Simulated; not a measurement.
A nudged elastic band was laid between two geometries of CH7BFN (11 atoms, charge 0, multiplicity 1).

The calculation used an electronic-structure code, RKS B3LYP-D4/6-31G*.

```yaml
movable_images: 7
climbing_image: yes
spring: 5.0 eV/Å²
optimiser: quadratic models (default)
start_path: through a guess of the saddle point
force_threshold: 0.05 eV/Å
iteration_limit: 60
end_points: relaxed
```

Image 0:

```xyz
11
Properties=species:S:1:pos:R:3
B -0.039 -0.291 0.422
C 0.073 0.377 1.877
H -0.830 0.229 2.490
H 0.932 0.010 2.458
H 0.207 1.462 1.782
H 0.972 -0.272 -0.257
F -1.200 0.036 -0.288
N -0.264 -1.964 0.683
H -0.444 -2.423 -0.210
H 0.551 -2.402 1.113
H -1.073 -2.127 1.285
```

Image 8:

```xyz
11
Properties=species:S:1:pos:R:3
B 0.315 -0.905 -0.685
C -0.310 0.295 2.791
H -1.176 0.423 3.447
H 0.541 0.845 3.203
H -0.543 0.673 1.794
H 1.403 -0.807 -1.171
F -0.475 0.183 -0.631
N -0.150 -2.118 -0.173
H -1.063 -2.221 0.249
H 0.399 -2.965 -0.189
H -0.056 -0.766 2.722
```

Q: Which bonds break or form, and what moves?

A: Bonds broken: B1–C2, N8–H11. Bonds formed: C2–H11. CH7BFN becomes BFH3N + CH4.

Q: What energy profile does the band end with?

A: The forces met the threshold. The highest image is number 3 of 0 to 8, 1.92 eV above the first end and 2.62 eV above the last; the last end lies 0.70 eV below the first. Neighbouring images differ by up to 1.9 eV, so the band resolves the path poorly. A vibrational analysis at the climbing image gives one clearly imaginary mode, 1564i cm⁻¹: a first-order saddle point. The orbitals stay closed-shell, which can raise the energy where a bond breaks towards radicals; this wasn't checked here.

```
image  path coordinate (Å)  energy (eV)  B1–C2 (Å)  N8–H11 (Å)  C2–H11 (Å)
    0                 0.00         0.00       1.60        1.02        2.82
    1                 0.88         0.04       1.60        1.02        2.65
    2                 1.76         0.23       1.63        1.02        2.21
    3                 2.63         1.92       1.87        1.32        1.40
    4                 3.44         0.01       2.50        1.98        1.10
    5                 4.24        -0.59       3.03        2.47        1.09
    6                 5.05        -0.68       3.41        2.91        1.09
    7                 5.85        -0.70       3.58        3.34        1.09
    8                 6.65        -0.70       3.73        3.20        1.09
```

Q: What is the geometry of the highest image?

A: 
```xyz
11
Properties=species:S:1:pos:R:3
B 0.003 -0.503 0.240
C -0.086 0.187 1.981
H -1.006 0.120 2.578
H 0.789 0.114 2.638
H -0.073 1.193 1.551
H 1.113 -0.225 -0.123
F -1.068 0.012 -0.436
N -0.165 -2.029 0.599
H -1.089 -2.416 0.428
H 0.572 -2.671 0.328
H -0.107 -1.147 1.575
```

The band took 23 iterations and about 4 core-minutes.

The run took 4.3 min on 1 thread of Intel(R) Xeon(R) 6975P-C (Granite Rapids), on a shared host, peak memory 0.18 GiB.
